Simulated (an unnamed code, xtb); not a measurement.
One start relaxed at several levels (xtb for GFN2-xTB, else the unnamed code in def2-TZVP; correlated levels with the program's default frozen cores; the unnamed code runs restricted): GeH2(CH3)2, start shape: tetrahedral.

```xyz
11

Ge     0.1038     0.7511    -0.1176
H      0.5622     1.7228     0.9052
H     -0.1228     1.4562    -1.4029
C     -1.5395    -0.0662     0.4645
H     -2.1406    -0.3337    -0.4045
H     -1.3152    -0.9638     1.0409
H     -2.0943     0.6357     1.0873
C      1.4463    -0.6079    -0.3590
H      1.4094    -0.9778    -1.3836
H      2.4315    -0.1854    -0.1610
H      1.2591    -1.4309     0.3308
```
Charge 0, spin multiplicity 1.

MP2 started from a stationary point reached with B3LYP (VWN5)/def2-TZVP. Bonds are judged by distance (1.2 times the sum of covalent radii, 1.32 for bridging hydrogen, 1.5 where pieces are held stiffly; atoms across a flat four-ring of two O, N, S or halogen bridges, and doubly bridged s-block atoms, are not joined).

```csv
level,first stationary point,lowering from it (kcal/mol),final structure,point group,C–Ge bonds (Å),C–H bonds (Å),Ge–H bonds (Å),lowest mode (cm⁻¹),"rough cost (core-s, shared machine)"
GFN2-xTB,minimum,0.0,"same bonds, tetrahedral",C2v,1.968,1.086 to 1.087,1.506,122,-
PBE,minimum,0.0,"same bonds, tetrahedral",C2v,1.971,1.098,1.554,125,200
B3LYP (VWN5),minimum,0.0,"same bonds, tetrahedral",C2v,1.971,1.090 to 1.091,1.546,128,200
MP2,minimum,0.0,"same bonds, tetrahedral",C2v,1.950,1.090,1.534,135,500 (from a pre-relaxed start)
```
